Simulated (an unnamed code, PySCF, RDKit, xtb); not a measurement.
Complex: NH3 (SMILES N) (first 4 atoms) with CHF3 (SMILES FC(F)F); geometry from B3LYP-D3(BJ)/def2-TZVP.
(charge 0, multiplicity 1):
```xyz
9

N     -0.07332    -0.09998     0.02945
H      0.71955    -0.60630    -0.34933
H     -0.91135    -0.58100    -0.27843
H     -0.07790     0.81735    -0.40295
F      1.28536     0.47926     3.79075
C      0.06228     0.10192     3.37484
F     -0.82741     0.99873     3.83906
F     -0.21737    -1.08793     3.93821
H      0.02154     0.03819     2.28541
```

```tsv
level	interaction energy (kcal/mol)	minus MP2/CBS(aug-cc-pVDZ, aug-cc-pVTZ) + ΔCCSD(T)/aug-cc-pVDZ	cost
MMFF94	-1.60	2.80	-
UFF	2.81	7.21	-
GFN-FF	-4.15	0.25	-
GFN2-xTB	-5.13	-0.73	-
HF/STO-3G (no counterpoise)	-3.29	1.11	-
HF/3-21G (no counterpoise)	-9.16	-4.77	-
PBE-D3(BJ)/def2-TZVPPD	-4.61	-0.21	×1
BLYP-D3(BJ)/def2-TZVPPD	-4.12	0.28	×1
B3LYP/6-31G*	-4.47	-0.08	-
B3LYP/def2-TZVPPD	-3.74	0.66	×1
B3LYP-D3(BJ)/def2-TZVPPD	-4.58	-0.18	×1
M06-2X/6-31G* (no counterpoise)	-5.80	-1.40	-
SCS-MP2/aug-cc-pVDZ	-3.52	0.88	-
MP2/CBS(aug-cc-pVDZ, aug-cc-pVTZ) + ΔCCSD(T)/aug-cc-pVDZ	-4.40	0.00	×20
```

 The comparison column counts from a level with limits of its own.

The rows run from -9.16 (HF/3-21G (no counterpoise)) to 2.81 kcal/mol (UFF). The dispersion term adds -0.84 in B3LYP-D3(BJ).

Monomers are frozen at their geometry in the pair; levels with a basis set take the counterpoise correction. Rows marked so take none. RDKit's UFF carries no charges.

Cores are frozen in the correlated methods. CBS: X⁻³ extrapolation of the correlation energy, Hartree–Fock from the larger set. Rows in 3-21G, 6-31G*, STO-3G carry no dispersion term and start afresh at each structure (6-31G* with six Cartesian d functions).

The values were computed with the unnamed code with Gaussian orbitals; PySCF for 3-21G rows, 6-31G* rows, STO-3G rows, the dispersion terms; RDKit for the force fields; xtb for the GFN methods.

Costs are rough ratios of core time to PBE/def2-TZVPPD (about 9 s over the structures, on one shared machine); a dash marks a level with no comparable run of its own.
